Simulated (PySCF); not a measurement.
C2H3O (SMILES C[C]=O), doublet, geometry from GFN2-xTB.

PySCF was given this input:
```python
from pyscf import gto, scf, dft

mol = gto.Mole()
mol.atom = '''
    C    -0.98280623   -0.64031730    0.00918186
    C     0.00892753    0.45680593    0.00356209
    H    -0.51469410   -1.62955370   -0.00565307
    H    -1.60234727   -0.53869636    0.89822118
    H    -1.62802750   -0.52448715   -0.85962290
    O     1.19854263    0.47422569   -0.01367611
'''
mol.basis = '6-31g'
mol.spin = 1
mol.verbose = 4
mol.build()

mf = dft.UKS(mol)
mf.xc = 'b3lyp'
mf.kernel()
```

Problem. What does this run give for the <S^2>, total energy, Mulliken (on the basis functions themselves) charges in atom order, dipole moment, number of basis functions, HOMO energy?

Solution. 
```json
{
 "<S^2>": "0.752",
 "total_energy": "-153.1280 Eh",
 "Mulliken (on the basis functions themselves) charges in atom order": "C1 -0.50, C2 0.27, H3 0.17, H4 0.19, H5 0.19, O6 -0.32",
 "dipole_moment": "2.82 D",
 "number_of_basis_functions": "33",
 "HOMO energy": "-5.04 eV"
}
```

These values belong to the state on which the SCF converged, which isn't shown to be the lowest.
